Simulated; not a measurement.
Program: an electronic-structure code. Geometries: PBE0-D4/def2-TZVP. ΔE: electronic, gas phase. CCSD(T)/CBS adds triple-zeta CCSD(T) − MP2 to the extrapolated MP2 energy (def2 sets, frozen cores). DFT in def2-TZVPP. B3LYP here is the variant with VWN-RPA as its local correlation; programs differ in this. Elements past krypton have def2 core potentials. For Sb outer-core shells are correlated without core-valence functions, which leaves a few kJ/mol of doubt a bond. One conformer a species, not always the lowest.

Consider the cleavage of the Si–Sb bond: `[SiH3][SbH][SiH3]` + `CC(=N)[SiH3]` → `C/C([SiH3])=N\[SiH3]` + `[SiH3][SbH2]`.

`[SiH3][SbH][SiH3]`:

Cartesian coordinates in Å:
```
Si 0.872 0.062 1.611
Sb -0.942 1.338 0.312
Si -0.459 -0.085 -1.772
H 0.789 -1.408 1.405
H 0.745 0.357 3.063
H 2.199 0.540 1.142
H -2.142 0.237 0.832
H -0.348 -1.533 -1.458
H -1.540 0.114 -2.773
H 0.825 0.379 -2.362
```

`CC(=N)[SiH3]`:

Cartesian coordinates in Å:
```
C 1.295 -0.527 -0.654
C -0.038 0.144 -0.522
N -0.566 0.667 -1.554
Si -0.865 0.174 1.189
H 2.029 -0.056 0.006
H 1.644 -0.468 -1.686
H 1.228 -1.577 -0.352
H -1.469 1.092 -1.339
H -2.159 0.894 1.058
H 0.005 0.870 2.176
H -1.102 -1.211 1.677
```

`C/C([SiH3])=N\[SiH3]`:

Z-matrix (Å, degrees):
```
C
C 1 1.500
H 1 1.095 2 109.9
H 1 1.095 2 109.9 3 -116.4
H 1 1.091 2 112.3 3 121.8
Si 2 1.911 1 120.1 3 57.8
N 2 1.266 1 126.4 3 -121.9
H 6 1.484 2 108.4 1 -117.2
H 6 1.490 2 111.8 1 2.9
H 6 1.484 2 108.5 1 123.4
Si 7 1.733 2 134.1 1 0.1
H 11 1.484 7 106.7 2 -121.4
H 11 1.495 7 117.2 2 -0.1
H 11 1.484 7 106.7 2 121.3
```

`[SiH3][SbH2]`:

```xyz
7

Si    0.862   -0.009   -0.404
Sb   -1.210    0.866    0.848
H     2.049    0.139    0.479
H     1.069    0.823   -1.619
H     0.732   -1.433   -0.807
H    -1.257   -0.543    1.814
H    -2.245    0.157   -0.312
```

```json
{"level": "PBE-D4", "ΔE (kJ/mol)": "22.8", "difference from CCSD(T)/CBS": "3.6"}
{"level": "r2SCAN-D4", "ΔE (kJ/mol)": "15.0", "difference from CCSD(T)/CBS": "-4.2"}
{"level": "PBE0-D4", "ΔE (kJ/mol)": "22.3", "difference from CCSD(T)/CBS": "3.1"}
{"level": "ωB97X-V", "ΔE (kJ/mol)": "13.6", "difference from CCSD(T)/CBS": "-5.6"}
{"level": "ωB97M-V", "ΔE (kJ/mol)": "13.3", "difference from CCSD(T)/CBS": "-5.9"}
{"level": "B2PLYP", "ΔE (kJ/mol)": "10.2", "difference from CCSD(T)/CBS": "-9.0"}
{"level": "PBE", "ΔE (kJ/mol)": "22.5", "difference from CCSD(T)/CBS": "3.3"}
{"level": "r2SCAN", "ΔE (kJ/mol)": "15.4", "difference from CCSD(T)/CBS": "-3.8"}
{"level": "B3LYP", "ΔE (kJ/mol)": "8.4", "difference from CCSD(T)/CBS": "-10.8"}
{"level": "HF/def2-TZVPP", "ΔE (kJ/mol)": "1.2", "difference from CCSD(T)/CBS": "-18.0"}
{"level": "MP2/def2-TZVPP", "ΔE (kJ/mol)": "16.7", "difference from CCSD(T)/CBS": "-2.5"}
{"level": "SCS-MP2/def2-TZVPP", "ΔE (kJ/mol)": "11.6", "difference from CCSD(T)/CBS": "-7.6"}
{"level": "MP2/def2-QZVPP", "ΔE (kJ/mol)": "18.9", "difference from CCSD(T)/CBS": "-0.3"}
{"level": "SCS-MP2/def2-QZVPP", "ΔE (kJ/mol)": "13.6", "difference from CCSD(T)/CBS": "-5.6"}
{"level": "MP2/CBS(def2)", "ΔE (kJ/mol)": "21.1", "difference from CCSD(T)/CBS": "1.9"}
{"level": "CCSD/CBS(def2)", "ΔE (kJ/mol)": "17.5", "difference from CCSD(T)/CBS": "-1.7"}
{"level": "CCSD(T)/CBS", "ΔE (kJ/mol)": "19.2", "difference from CCSD(T)/CBS": "0"}
```

Largest T1 diagnostic among the species: 0.014.

In def2-TZVPP, CCSD(T) changes the Hartree–Fock value by +13.5 kJ/mol (the triples alone add +1.7 kJ/mol) and MP2 changes it by +15.5 kJ/mol.

CCSD(T)/CBS has its own doubt, a few kJ/mol and more with outer-core shells, so smaller differences from it don't rank the levels.

Wall-clock times of runs on species here (7 to 14 atoms): PBE-D4/def2-TZVPP single point (4 runs), 1.9 to 3.8 s each; r2SCAN-D4/def2-TZVPP single point (4 runs), 3 to 7 s each; wB97X-V/def2-TZVPP single point (4 runs), 5.5 to 12 s each; wB97M-V/def2-TZVPP single point (4 runs), 7.5 to 17 s each; MP2/def2-QZVPP single point (3 runs), 20 to 33 s each; CCSD(T)/def2-TZVPP single point (4 runs), 30 s to 7.9 min each. They ran on 2 to 4 threads of Arm Neoverse V1 or Intel Xeon 6975P-C (where recorded). Some hosts were shared with other jobs. The program was a development build.
